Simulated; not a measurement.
Reactions of C2H6BClSi (`BC1C[SiH]1Cl`).

Calculated with an electronic-structure code (gas phase, PBE0-D4/def2-TZVP geometries, no zero-point term in ΔE). CCSD(T)/CBS is the MP2 limit (def2-TZVPP, def2-QZVPP) plus CCSD(T) − MP2 in def2-TZVPP, frozen cores. For Ge outer-core shells are correlated without core-valence functions, which leaves a few kJ/mol of doubt a bond. Scalar relativity is left out up to krypton. Each species was taken in one conformer, which may not be the lowest.

Task: Order these by ΔE at CCSD(T)/CBS, lowest first. (Best estimate.)
A. `B[C@H]1C[Si@H]1Cl` + `C=C([SiH3])S` → `BSC(=C)[SiH3]` + `Cl[SiH]1CC1`
B. `B[C@H]1C[Si@H]1Cl` + `C=C[NH][GeH3]` → `B[N]([GeH3])C=C` + `Cl[SiH]1CC1`
C. `B[C@H]1C[Si@H]1Cl` + `[SiH3]N[SiH2]Cl` → `BN([SiH3])[SiH2]Cl` + `Cl[SiH]1CC1`
D. `B[C@H]1C[Si@H]1Cl` + `OCF` → `BOCF` + `Cl[SiH]1CC1`

Result: B (-23.3 kcal/mol), D (-19.6 kcal/mol), C (-16.4 kcal/mol), A (-13.3 kcal/mol).

Largest T1 diagnostic: 0.014, for `BSC(=C)[SiH3]`.

Wall times of runs on species here: PBE0-D4/def2-TZVP vibrational analysis (8 runs), 24 s to 2.9 min each. They ran on 2 to 4 threads of Arm Neoverse V1 or Arm Neoverse V2 (where recorded). Some shared hosts; development build.
